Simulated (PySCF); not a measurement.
Isomers of C7H10N2, one conformer each; single-point electronic energies without zero-point terms and without any empirical dispersion term.

All values: PBE0/pcSseg-1 (PySCF, non-relativistic), each on one gas-phase PBE0-D3(BJ)/def2-SVP geometry that isn't relaxed in the solvent. The solvent is an IEF-PCM continuum (van der Waals radii × 1.2). Specific hydrogen bonds and non-electrostatic terms are outside this model.

```tsv
isomer	relative energy, gas (kcal/mol)	dipole (D)
`c1cnccc1N(C)C`	0.0	4.83
`N(C)(C)c1cnccc1`	3.7	3.90
```

How do the relative energies look in chloroform (ε = 4.711)?

```json
{"isomer": "`c1cnccc1N(C)C`", "relative energy, solvent (kcal/mol)": "0.0", "E(solvent) − E(gas) (kcal/mol)": "-5.4", "dipole in solvent (D)": "6.09"}
{"isomer": "`N(C)(C)c1cnccc1`", "relative energy, solvent (kcal/mol)": "4.2", "E(solvent) − E(gas) (kcal/mol)": "-4.9", "dipole in solvent (D)": "4.91"}
```

The order is unchanged. `c1cnccc1N(C)C` gains most from the continuum, and it has the largest gas-phase dipole. The gains span 0.5 kcal/mol, the gas-phase energies 3.7 kcal/mol.

Timing: 4 timed runs behind this (PBE0/pcSseg-1 NMR shielding; inputs of 19 atoms) took 35 to 55 s of wall time each, on one thread (processor not recorded).
